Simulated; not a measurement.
Reactions of `N[SiH2][SiH3]`.

Computed with an electronic-structure code on PBE0-D4/def2-TZVP structures; ΔE is electronic, products minus reactants. CCSD(T)/CBS is the MP2 limit (def2-TZVPP, def2-QZVPP) plus CCSD(T) − MP2 in def2-TZVPP, frozen cores. This one scheme is used for every species. Elements past krypton have def2 core potentials. For Ge, Se, Sn outer-core shells are correlated without core-valence functions, which leaves a few kJ/mol of doubt a bond. Scalar relativity is left out up to krypton. One conformer a species, not always the lowest.

(1) Order these by ΔE at CCSD(T)/CBS, lowest first. (Estimate.)
A. `N[SiH2][SiH3]` + `CBNC` → `CNB(C)[SiH3]` + `N[SiH3]`
B. `N[SiH2][SiH3]` + `[OH][SnH3]` → `[SiH3][SiH2][O][SnH3]` + NH₃
C. `N[SiH2][SiH3]` + `[NH2][GeH2][NH2]` → `N[SiH2][NH][GeH2][NH2]` + SiH₄
D. `N[SiH2][SiH3]` + `B[SeH]` → `B[Se][SiH2][SiH3]` + NH₃

Largest T1 diagnostic: 0.014, for `[SiH3][SiH2][O][SnH3]`.

Results:

(1) C (-20.1 kcal/mol), B (-15.7 kcal/mol), D (-5.9 kcal/mol), A (+3.8 kcal/mol).

Wall-clock times of runs on species here: CCSD(T)/def2-QZVPP single point (6 runs), 10 s to 3.2 min each. They ran on 2 to 4 threads of various AMD EPYC and Arm Neoverse processors (where recorded), plus one NVIDIA H100 GPU for one of the runs. Some shared hosts and GPUs; development build.
